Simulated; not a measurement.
Fractional charge and spin in the 6p shell of protactinium: the spin-up occupation runs from 2 to 3 and the spin-down occupation from 2 to 3; the fullest corner is Pa3+, [Hg] 5f(up 1, down 1) 6p(up 3, down 3). Calculated with a radial shooting solver on a logarithmic mesh with Libxc functionals: scalar-relativistic Kohn-Sham, PBE, spin-polarised, spherical densities, finite nucleus; Fermi nuclear charge, rms radius of each element as measured or else 0.836 A^(1/3) + 0.57 fm. Energy (eV) minus the two flat planes that join the four corners (they meet along the diagonal where the two added fractions sum to one electron); zero is where a piecewise linear energy would lie.

down \ up,2,2.5,3
2,0.000,-1.460,0.000
2.5,-1.460,0.205,-1.393
3,0.000,-1.393,0.000

Corners above the fullest one (they belong to Pa4+ and the next ion): (up 3, down 2) 49.762 eV, (up 2, down 3) 49.762 eV, (up 2, down 2) 111.76 eV. With half an added electron in each spin the energy lies 0.205 eV from the planes, and with half an added electron in spin up alone -1.460 eV. The planes are only a guide here: the flat-plane condition holds for ground states with one frontier orbital, while this shell lies below other occupied shells, so the corners above the fullest one are inner-hole states and not the ground states of those ions.

Run times: 6 timed runs behind this took 0.4 to 0.42 s of wall time each (median 0.42 s), on one thread (processor not recorded).
